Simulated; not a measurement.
One change: `CC(C)I` becomes `CC(C)[SiH]`.

PBE0-D4/def2-TZVP geometries, multiplicity 1.

Elements past krypton have def2 core potentials.  Spin–orbit coupling is left out; it splits and shifts lone-pair levels of the heavy atoms by tenths of an eV.

| property | `CC(C)I` |
| --- | --- |
| ideal-gas entropy at 298 K and 1 bar (rigid rotor, harmonic PBE0-D4/def2-TZVP) / J/(mol·K) | 322 |
| HOMO energy (B3LYP/def2-TZVPP) / eV | -6.91 |
| size of the dipole moment (PBE/def2-TZVPP) / D | 2.16 |
| HOMO–LUMO gap (PBE0/def2-TZVPP) / eV | 6.43 |
| LUMO energy (B3LYP/def2-TZVPP) / eV | -0.96 |
| HOMO–LUMO gap (ωB97M-V/def2-TZVPP) / eV | 10.55 |

Task: Give the same properties after the change, and the shifts. (Best estimate.)

Result: The calculation gave: 
```csv
property,`CC(C)[SiH]`,shift
"ideal-gas entropy at 298 K and 1 bar (rigid rotor, harmonic PBE0-D4/def2-TZVP) / J/(mol·K)",308,-14
HOMO energy (B3LYP/def2-TZVPP) / eV,-5.94,0.97
size of the dipole moment (PBE/def2-TZVPP) / D,1.87,-0.29
HOMO–LUMO gap (PBE0/def2-TZVPP) / eV,4.75,-1.68
LUMO energy (B3LYP/def2-TZVPP) / eV,-1.55,-0.59
HOMO–LUMO gap (ωB97M-V/def2-TZVPP) / eV,8.73,-1.82
```

With PBE0 the HOMO rises by 1.04 eV and the LUMO falls by 0.64 eV, so the gap narrows by about 1.68 eV. PBE moves the HOMO by 0.92 eV and ωB97M-V by 1.14 eV. The zero-point energy changes by 16.4 kJ/mol with +3 modes. Dipoles are sizes alone; their direction can turn.

B3LYP here is the variant with VWN-RPA as its local correlation; programs differ in this.

Positive LUMOs are unbound, so they and the gaps depend on the basis.

Wall-clock times of runs on species here (11 to 12 atoms): PBE0-D4/def2-TZVPP single point (2 runs), 2.2 to 4.6 s each; B97M-V/def2-TZVPP single point (2 runs), 8 to 16 s each; wB97M-V/def2-TZVPP single point (2 runs), 9 to 20 s each; PBE0-D4/def2-TZVP relaxation (2 runs), 19 to 36 s each; PBE0-D4/def2-TZVP vibrational analysis (2 runs), 2 to 3.9 min each. They ran on 2 to 4 threads of Arm Neoverse V2 (where recorded). Some hosts were shared, and the program was a development build.
